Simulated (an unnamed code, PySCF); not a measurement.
Dissociation curve of BrLi, triplet (an excited spin state: the ground state is a singlet).

- ROCCSDT(Q) = CCSDT(Q)/B on ROHF/cc-pVDZ, cores with 3d frozen run with the unnamed code
- UKS-B3LYP/LANL2DZ = unrestricted B3LYP/LANL2DZ, with its core potentials past Ne in PySCF 2.14.0
- UCCSDT(Q) = unnamed code with CCSDT(Q) on UHF/cc-pVDZ, cores with 3d frozen
- FCI = full CI/cc-pVDZ, cores with 3d frozen run with the unnamed code

Energies are in kJ/mol, each relative to the lowest point of its own curve between 3.62 and 5.49 Å, where full CI is lowest.

```tsv
R / Å	ROCCSDT(Q)	UKS-B3LYP/LANL2DZ	UCCSDT(Q)	FCI
1.78	247.7	270.7	247.7	247.7
1.93	141.2	158.5	141.2	141.2
2.07	82.0	95.8	82.0	82.0
2.15	59.4	___	59.4	59.4
2.28	34.5	___	34.4	34.5
2.34	26.5	35.8	26.5	26.5
2.42	18.5	26.7	18.5	18.5
2.53	11.0	17.9	11.0	11.0
2.60	7.8	14.0	7.8	7.8
2.68	5.1	10.6	5.1	5.1
2.79	2.9	7.3	2.8	2.8
2.94	1.2	___	1.2	1.2
3.12	0.5	2.8	0.5	0.5
3.34	0.2	1.6	0.2	0.2
3.62	0.1	0.9	0.1	0.1
3.96	0.1	0.4	0.1	0.1
4.42	0.0	___	0.0	0.0
4.84	0.0	0.0	0.0	0.0
5.49	0.3	0.0	0.3	0.3
6.19	0.6	0.1	0.6	0.6
7.26	1.0	___	1.0	1.0
8.50	1.2	___	1.2	1.2
```

Fill in the missing entries.


- 2.15, UKS-B3LYP/LANL2DZ: 71.7
- 2.28, UKS-B3LYP/LANL2DZ: 44.6
- 2.94, UKS-B3LYP/LANL2DZ: 4.6
- 4.42, UKS-B3LYP/LANL2DZ: 0.1
- 7.26, UKS-B3LYP/LANL2DZ: 0.4
- 8.50, UKS-B3LYP/LANL2DZ: 0.6
